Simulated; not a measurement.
Results of a calculation; reference values are marked as such.
Tl2+, configuration [Xe] 4f14 5d10 6s1. Level of theory: Dirac Kohn-Sham, BLYP, spin-unpolarised, spherical densities, point nucleus; speed of light set to 685.18 atomic units (5 times the physical value, a model run) (a radial shooting solver on a logarithmic mesh with Libxc functionals).

Normalised radial functions P(r) = r R(r) (large component), r in bohr:

```
   r/bohr * 5p1/2, o 5p3/2, + 6s1/2 (the largest magnitude, 1.12, reaches the edge; | marks zero, & curves that meet)
0.0006198                             &
0.0009701                             &
 0.001531                             &+
 0.002396                             &+
  0.00378                             &+
 0.005916                             |&+
 0.009334                             | &
  0.01461                             |+ &
  0.02287                             +     &
  0.03608                           + |      &
  0.05647                          +  |    &
  0.08909                         &   +
   0.1394                   &         |   +
     0.22                             +&
   0.3444                       +     |              &
    0.539                          &  | +
   0.8504  &                          |       +
    1.331         &             +     |
      2.1           +            &    |
    3.287                 +           &
    5.186                          +  &
    8.117                             &
```

5p1/2: eigenvalue -87.977 eV, 3 radial nodes at r = 0.0755, 0.213, 0.516 bohr, <r> = 1.05 bohr, 90 % of the charge inside 1.51 bohr. 5p3/2: eigenvalue -87.363 eV, 3 radial nodes at r = 0.0758, 0.214, 0.517 bohr, <r> = 1.05 bohr, 90 % of the charge inside 1.52 bohr. 6s1/2: eigenvalue -22.167 eV, 5 radial nodes at r = 0.0236, 0.0882, 0.220, 0.493, 1.16 bohr, <r> = 2.54 bohr, 90 % of the charge inside 3.66 bohr.

Run time: the calculation behind this took 0.27 s of wall time on one thread (processor not recorded).
